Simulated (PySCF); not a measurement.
Isomers of C8H14N2, mass 138.116 u with the commonest isotopes. The calculation used PBE0/pcSseg-1 in PySCF (dipole) on a GFN2-xTB geometry, gas phase. One conformer each, none proved a minimum here; rigid rotors.

Problem. Order these by dipole moment, largest first.
A. `[CH2:1]=[CH:2]/[C:3]([CH3:4])=[N:5]\[N:6]=[C:7](/[CH3:8])[CH2:9][CH3:10]` with C1–C2–C3–C4 3°, C3–N5–N6–C7 101°, N6–C7–C9–C10 119°
B. `[CH2:1]=[CH:2]/[CH:3]=[N:4]/[N:5]([CH2:6][CH3:7])[CH:8]1[CH2:9][CH2:10]1` with C1–C2–C3–N4 180°, C3–N4–N5–C6 -175°, N4–N5–C6–C7 -81°, N4–N5–C8–C9 147°
C. `[CH2:1]=[CH:2][N:3]([CH3:4])[N:5]=[C:6]1[CH2:7][CH2:8][CH2:9][CH2:10]1` with C1–C2–N3–C4 173°, C2–N3–N5–C6 175°, N5–C6–C7–C8 -167°, C6–C7–C8–C9 -33°, C7–C8–C9–C10 40°, C8–C9–C10–C6 -32°

Solution. C (2.91 D), B (2.59 D), A (2.06 D).

Problem. Order these by out-of-plane moment Σ m c² = (Ia + Ib − Ic)/2, largest first.
A. `[CH2:1]=[CH:2]/[CH:3]=[N:4]/[N:5]([CH2:6][CH3:7])[CH:8]1[CH2:9][CH2:10]1` with C1–C2–C3–N4 180°, C3–N4–N5–C6 -175°, N4–N5–C6–C7 -81°, N4–N5–C8–C9 147°
B. `[CH2:1]=[CH:2][N:3]([CH3:4])[N:5]=[C:6]1[CH2:7][CH2:8][CH2:9][CH2:10]1` with C1–C2–N3–C4 173°, C2–N3–N5–C6 175°, N5–C6–C7–C8 -167°, C6–C7–C8–C9 -33°, C7–C8–C9–C10 40°, C8–C9–C10–C6 -32°
C. `[CH2:1]=[CH:2]/[C:3]([CH3:4])=[N:5]\[N:6]=[C:7](/[CH3:8])[CH2:9][CH3:10]` with C1–C2–C3–C4 3°, C3–N5–N6–C7 101°, N6–C7–C9–C10 119°
D. `[CH3:1][CH2:2][c:3]1[cH:4][n:5][n:6]([CH2:7][CH3:8])[c:9]1[CH3:10]` with C1–C2–C3–C4 -94°, N5–N6–C7–C8 88°
E. `[CH3:1][CH2:2][CH2:3][CH2:4][n:5]1[n:6][cH:7][cH:8][c:9]1[CH3:10]` with C1–C2–C3–C4 -179°, C2–C3–C4–N5 66°, C3–C4–N5–N6 71°

Solution. E (87.58 u·Å²), C (60.90 u·Å²), D (59.50 u·Å²), A (34.56 u·Å²), B (11.34 u·Å²).

Problem. Order these by rotational constant B, largest first.
A. `[CH2:1]=[CH:2]/[CH:3]=[N:4]/[N:5]([CH2:6][CH3:7])[CH:8]1[CH2:9][CH2:10]1` with C1–C2–C3–N4 180°, C3–N4–N5–C6 -175°, N4–N5–C6–C7 -81°, N4–N5–C8–C9 147°
B. `[CH3:1][CH2:2][c:3]1[cH:4][n:5][n:6]([CH2:7][CH3:8])[c:9]1[CH3:10]` with C1–C2–C3–C4 -94°, N5–N6–C7–C8 88°
C. `[CH2:1]=[CH:2][N:3]([CH3:4])[N:5]=[C:6]1[CH2:7][CH2:8][CH2:9][CH2:10]1` with C1–C2–N3–C4 173°, C2–N3–N5–C6 175°, N5–C6–C7–C8 -167°, C6–C7–C8–C9 -33°, C7–C8–C9–C10 40°, C8–C9–C10–C6 -32°
D. `[CH2:1]=[CH:2]/[C:3]([CH3:4])=[N:5]\[N:6]=[C:7](/[CH3:8])[CH2:9][CH3:10]` with C1–C2–C3–C4 3°, C3–N5–N6–C7 101°, N6–C7–C9–C10 119°
E. `[CH3:1][CH2:2][CH2:3][CH2:4][n:5]1[n:6][cH:7][cH:8][c:9]1[CH3:10]` with C1–C2–C3–C4 -179°, C2–C3–C4–N5 66°, C3–C4–N5–N6 71°

Solution. B (891.5 MHz), E (861.2 MHz), A (797.5 MHz), C (763.1 MHz), D (659.8 MHz).

| SMILES | point group | Ia (u·Å²) | Ib (u·Å²) | Ic (u·Å²) | κ | μa (D) | μb (D) | μc (D) |
| --- | --- | --- | --- | --- | --- | --- | --- | --- |
| C=C/C=N/N(CC)C1CC1 | C1 | 256.04 | 633.67 | 820.58 | -0.73 | 2.25 | 1.25 | 0.27 |
| C=CN(C)N=C1CCCC1 | C1 | 175.26 | 662.23 | 814.82 | -0.87 | 1.33 | 2.59 | 0.02 |
| CCc1cnn(CC)c1C | C1 | 212.67 | 566.90 | 660.57 | -0.84 | 0.35 | 2.61 | 0.15 |
| C=C/C(C)=N\N=C(/C)CC | C1 | 206.12 | 765.95 | 850.27 | -0.93 | 0.35 | 1.31 | 1.55 |
| CCCCn1nccc1C | C1 | 239.64 | 586.86 | 651.33 | -0.87 | 0.97 | 2.42 | 0.46 |

Cost: 5 timed runs behind this (PBE0/pcSseg-1 NMR shielding; inputs of 24 atoms) took 53 s to 1.7 min of wall time each (median 68 s), on one thread of Arm Neoverse V1 or Arm Neoverse V2 (where recorded). Some hosts were shared with other jobs, which can slow a run.
